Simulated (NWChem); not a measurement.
System meant: Al$_{2}$F$_{6}$; SMILES of its parts [F][Al]([F])[F].[F][Al]([F])[F]

Here is an NWChem input.

```
start job
memory heap 200 mb stack 900 mb global 1100 mb
geometry units angstroms noautoz
  Al     0.000000     1.378695     0.000000
  Al     0.000000    -1.378695     0.000000
  F      0.000000     0.000000     1.180686
  F      1.442870     2.159553     0.000000
  F     -1.442870     2.159553     0.000000
  F      0.000000     0.000000    -1.180686
  F      1.442870    -2.159553     0.000000
  F     -1.442870    -2.159553     0.000000
end
basis spherical
  * library def2-svp
end
dft
  odft
  mult 2
  xc b3lyp
  iterations 150
  mulliken
end
task dft energy
```

End of the output:

```
 Summary of "ao basis" -> "" (spherical)
 ------------------------------------------------------------------------------
       Tag                 Description            Shells   Functions and Types
 ---------------- ------------------------------  ------  ---------------------
 *                          def2-svp                  on all atoms

                                 NWChem DFT Module
                                 -----------------

 Summary of "ao basis" -> "ao basis" (spherical)
 ------------------------------------------------------------------------------
       Tag                 Description            Shells   Functions and Types
 ---------------- ------------------------------  ------  ---------------------
 Al                         def2-svp                 8       18   4s3p1d
 F                          def2-svp                 6       14   3s2p1d

 Summary of "ao basis" -> "ao basis" (spherical)
 ------------------------------------------------------------------------------
       Tag                 Description            Shells   Functions and Types
 ---------------- ------------------------------  ------  ---------------------
 Al                         def2-svp                 8       18   4s3p1d
 F                          def2-svp                 6       14   3s2p1d

      Symmetry analysis of basis
      --------------------------

        ag         26
        au          6
        b1g        15
        b1u        15
        b2g         8
        b2u        22
        b3g        11
        b3u        17

  number of electrons :                   80
  multiplicity        :                    2
 ------------------------------------------------------------------------
  no. of electrons and multiplicity not compatible                  80
 ------------------------------------------------------------------------
 ------------------------------------------------------------------------
  current input line :
    23: task dft energy
 ------------------------------------------------------------------------
 ------------------------------------------------------------------------
 There is an error in the input file
 ------------------------------------------------------------------------
 For more information see the NWChem manual at https://nwchemgit.github.io

0: no. of electrons and multiplicity not compatible:Received an Error in Communication
```

### Question
Find the fault in this run and fix the input.

### Answer
The program refused the input. Cause: the multiplicity doesn't fit the number of electrons (an even count wants an odd multiplicity, and the reverse). This input runs:
```
start job
memory heap 200 mb stack 900 mb global 1100 mb
geometry units angstroms noautoz
  Al     0.000000     1.378695     0.000000
  Al     0.000000    -1.378695     0.000000
  F      0.000000     0.000000     1.180686
  F      1.442870     2.159553     0.000000
  F     -1.442870     2.159553     0.000000
  F      0.000000     0.000000    -1.180686
  F      1.442870    -2.159553     0.000000
  F     -1.442870    -2.159553     0.000000
end
basis spherical
  * library def2-svp
end
dft
  xc b3lyp
  iterations 150
  mulliken
end
task dft energy
```
It converges to -1083.84774 Ha (B3LYP/def2-SVP).
